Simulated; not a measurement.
Calculated with an electronic-structure code (gas phase, PBE0-D4/def2-TZVP geometries, no zero-point term in ΔE). CBS: MP2 limit from def2 TZ/QZ plus the TZ coupled-cluster correction, frozen cores. This one scheme is used for every species. Scalar relativity is left out up to krypton. Each species was taken in one conformer, which may not be the lowest.

Reaction (ligand exchange at a Zn–N bond): `[NH2][Zn][N]([SiH3])[SiH3]` + H–F → `[F][Zn][N]([SiH3])[SiH3]` + NH₃

```
                     species  CCSD(T)/def2-TZVPP energy (Eh)
`[NH2][Zn][N]([SiH3])[SiH3]`                     -2470.59706
                         H–F                      -100.34454
  `[F][Zn][N]([SiH3])[SiH3]`                     -2514.48413
                         NH₃                       -56.47595
```

Question: Work out ΔE.

Answer: ΔE = (-2514.48413) + (-56.47595) − (-2470.59706) − (-100.34454) = -0.01848 Eh = -11.6 kcal/mol. CCSD(T)/CBS gives -12.4 kcal/mol.

Question: What do rigid-rotor, harmonic-oscillator terms from PBE0-D4/def2-TZVP frequencies (298.15 K, 1 bar) make of the CCSD(T)/CBS value? (Estimate.)

Answer: Computed: ΔZPE = +1.3 kcal/mol, ΔH = -11.4 kcal/mol, ΔS = -5 J/(mol·K), ΔG = -11.0 kcal/mol.

Largest T1 diagnostic among the species: 0.016.

In def2-TZVPP, CCSD(T) changes the Hartree–Fock value by +6.0 kcal/mol (the triples alone add +0.8 kcal/mol) and MP2 by +7.4 kcal/mol. At CCSD(T), def2-SVP lies −3.5 kcal/mol from the extrapolated value and def2-TZVPP +0.8 kcal/mol.

Wall times of runs on species here (2 to 13 atoms): CCSD(T)/def2-SVP single point (2 runs), 0.15 to 0.51 s each on 2 threads; PBE0-D4/def2-TZVP vibrational analysis (4 runs), 1.2 s to 5.3 min each on 2 to 4 threads. They ran on various AMD EPYC, Arm Neoverse and Intel Xeon processors (where recorded). Some hosts were shared with other jobs. The program was a development build.
